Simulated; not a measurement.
C2H8Cl2N2Si2 (`N[Si@H](Cl)/C=C\[Si@@H](N)Cl`), relaxed with RKS PBE-D4/def2-SVP from a rough embedded geometry. The force threshold is 0.03 eV/Å; the program also tests the step.

The species carries charge 0 and has multiplicity 1.

Start:

```xyz
16

N     1.730   -0.334    1.461
Si    0.136   -0.377    1.937
Cl   -0.654   -2.157    1.401
C    -0.911    0.848    1.099
C    -1.031    1.104   -0.265
Si   -0.388    0.357   -1.792
N     0.806   -0.810   -1.442
Cl   -1.997   -0.604   -2.581
H     2.005    0.677    1.443
H     1.727   -0.532    0.414
H     0.056   -0.181    3.381
H    -1.449    1.468    1.743
H    -1.704    1.950   -0.571
H     0.150    1.336   -2.777
H     1.207   -1.133   -2.356
H     0.316   -1.612   -1.095
```

```json
{"step": "1", "energy (eV)": "-45947.0207", "largest force (eV/Å)": "3.260", "largest move (Å)": "0.000"}
{"step": "2", "energy (eV)": "-45947.6661", "largest force (eV/Å)": "1.604", "largest move (Å)": "0.193"}
{"step": "3", "energy (eV)": "-45947.7709", "largest force (eV/Å)": "0.809", "largest move (Å)": "0.200"}
{"step": "4", "energy (eV)": "-45947.8547", "largest force (eV/Å)": "0.358", "largest move (Å)": "0.194"}
{"step": "5", "energy (eV)": "-45947.8743", "largest force (eV/Å)": "0.362", "largest move (Å)": "0.094"}
{"step": "6", "energy (eV)": "-45947.8853", "largest force (eV/Å)": "0.495", "largest move (Å)": "0.094"}
{"step": "7", "energy (eV)": "-45947.9044", "largest force (eV/Å)": "0.268", "largest move (Å)": "0.200"}
{"step": "8", "energy (eV)": "-45947.9180", "largest force (eV/Å)": "0.332", "largest move (Å)": "0.200"}
{"step": "9", "energy (eV)": "-45947.9442", "largest force (eV/Å)": "0.261", "largest move (Å)": "0.146"}
{"step": "10 (rejected)", "energy (eV)": "-45947.8111", "largest force (eV/Å)": "2.569", "largest move (Å)": "0.190"}
{"step": "11", "energy (eV)": "-45947.9637", "largest force (eV/Å)": "0.214", "largest move (Å)": "0.095"}
{"step": "12", "energy (eV)": "-45947.9796", "largest force (eV/Å)": "0.383", "largest move (Å)": "0.097"}
{"step": "13", "energy (eV)": "-45947.9854", "largest force (eV/Å)": "0.136", "largest move (Å)": "0.060"}
{"step": "14", "energy (eV)": "-45947.9887", "largest force (eV/Å)": "0.067", "largest move (Å)": "0.029"}
{"step": "15", "energy (eV)": "-45947.9895", "largest force (eV/Å)": "0.058", "largest move (Å)": "0.014"}
{"step": "16", "energy (eV)": "-45947.9899", "largest force (eV/Å)": "0.022", "largest move (Å)": "0.020"}
```

End:

```xyz
16

N     1.827    0.069    1.264
Si    0.225   -0.209    1.833
Cl   -0.454   -2.216    1.587
C    -1.057    0.880    0.986
C    -1.308    1.097   -0.329
Si   -0.476    0.355   -1.834
N     0.602   -0.932   -1.382
Cl   -2.049   -0.231   -3.102
H     2.608   -0.283    1.824
H     1.957   -0.127    0.262
H     0.196    0.041    3.310
H    -1.702    1.419    1.711
H    -2.133    1.793   -0.583
H     0.330    1.348   -2.618
H     1.221   -1.303   -2.108
H     0.213   -1.702   -0.819
```

It took 93 s on 3 threads of an AMD EPYC 7R13 on a shared host and a share of an NVIDIA H100 80 GB, with 0.85 GiB of host memory at the peak.
